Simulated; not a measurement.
A set of 12 reactions (ligand exchange), with CCSD(T)/CBS values in kJ/mol:

```tsv
reaction	ΔE
`O[Si](O)(F)[SiH3]` + HCl → `O[Si](O)(F)Cl` + SiH₄	-111.0
`[SiH3][SiH2]Br` + `[SH][GeH3]` → `[SiH3][SiH2][S][GeH3]` + HBr	27.4
`B[Te][SiH2]N` + `N[SiH2]S` → `N[SiH2]S[SiH2]N` + `B[TeH]`	-20.6
`ClB(Cl)[SiH2][GeH3]` + `CC(O)=S` → `CC(=S)[O][GeH3]` + `[SiH3]B(Cl)Cl`	28.9
`C[SiH](O)O` + `O[SiH2]S` → `O[SiH2]S[SiH](O)O` + CH₄	-77.3
`C[Si@H](O)N[Si@@H](O)F` + H₂Te → `O[SiH](F)[TeH]` + `C[SiH](N)O`	33.9
`BCN(B)C` + `N=C(O)Cl` → `BOC(=N)Cl` + `BN(C)C`	-107.6
`CBO[SiH](O)F` + `N[SiH2]F` → `O[SiH](F)N[SiH2]F` + `CBO`	35.4
`C#[C][Al]([Cl])[Cl]` + `O[SiH3]` → `[SiH3][O][Al]([Cl])[Cl]` + `C#C`	-96.6
`BCS[SiH](F)Cl` + `O[SiH3]` → `F[SiH](Cl)O[SiH3]` + `BCS`	-44.5
`O[SiH](F)[TeH]` + `N[SiH](O)F` → `O[Si@@H](F)N[Si@@H](O)F` + H₂Te	-27.5
`F[Si]([SiH3])([SiH3])Cl` + `O[SiH2][SeH]` → `O[SiH2][Se][SiH3]` + `F[SiH]([SiH3])Cl`	-69.2
```

Computed with an electronic-structure code on PBE0-D4/def2-TZVP structures; ΔE is electronic, products minus reactants. CCSD(T)/CBS is the MP2 limit (def2-TZVPP, def2-QZVPP) plus CCSD(T) − MP2 in def2-TZVPP, frozen cores. This one scheme is used for every species. Functionals use def2-TZVPP. B3LYP here is the variant with VWN-RPA as its local correlation; programs differ in this. def2 core potentials past Kr. For Br, Ge, Se, Te outer-core shells are correlated without core-valence functions, which leaves a few kJ/mol of doubt a bond. Scalar relativity is left out up to krypton. Each species was taken in one conformer, which may not be the lowest. Close contacts that the SMILES don't draw, and that count in the energies: S···B 2.11 Å in `BCS[SiH](F)Cl`.

Give the mean, mean absolute and largest difference (level minus CCSD(T)/CBS, kJ/mol) for: PBE-D4, B3LYP-D4, ωB97X-V, B2PLYP, PBE, r2SCAN, PBE0, B3LYP, MP2/def2-TZVPP, SCS-MP2/def2-TZVPP, CCSD/def2-TZVPP, HF/def2-QZVPP, SCS-MP2/def2-QZVPP, MP2/CBS(def2). (Best estimate.)

Computed: 
```csv
level,mean,mean absolute,largest
PBE-D4,7.2,11.5,31.0
B3LYP-D4,-0.2,3.0,8.3
ωB97X-V,0.3,2.7,-5.9
B2PLYP,-0.3,3.3,-10.0
PBE,8.3,11.5,25.1
r2SCAN,2.5,3.7,9.4
PBE0,5.6,7.4,15.0
B3LYP,1.5,5.2,-17.0
MP2/def2-TZVPP,-1.5,3.5,9.0
SCS-MP2/def2-TZVPP,-2.9,4.7,-11.9
CCSD/def2-TZVPP,-1.3,5.1,-15.5
HF/def2-QZVPP,-7.7,17.8,-71.7
SCS-MP2/def2-QZVPP,-2.9,4.0,-11.4
MP2/CBS(def2),-1.0,4.9,11.5
```

The largest T1 diagnostic in the set is 0.017, for `CC(O)=S` (customary mark 0.02).

CCSD(T)/CBS is a level of theory with its own doubt, and the functionals carry their triple-zeta basis error, so these figures describe this set and don't rank the functionals.

Wall-clock times of runs on species here (2 to 15 atoms): PBE-D4/def2-TZVPP single point (45 runs), 0.25 to 12 s each on 2 to 4 threads, plus one NVIDIA H100 GPU for 6 of the runs; wB97X-V/def2-TZVPP single point (45 runs), 0.6 to 31 s each on 2 to 4 threads, plus one NVIDIA H100 GPU for 6 of the runs; MP2/def2-QZVPP single point (36 runs), 3.3 to 69 s each on 2 to 4 threads, plus one NVIDIA H100 GPU for 6 of the runs; PBE0-D4/def2-TZVP vibrational analysis (34 runs), 1.5 s to 5 min each on 2 to 4 threads, plus one NVIDIA H100 GPU for one of the runs. They ran on various AMD EPYC, Arm Neoverse and Intel Xeon processors (where recorded). Some hosts and some GPUs were shared with other jobs. The program was a development build.
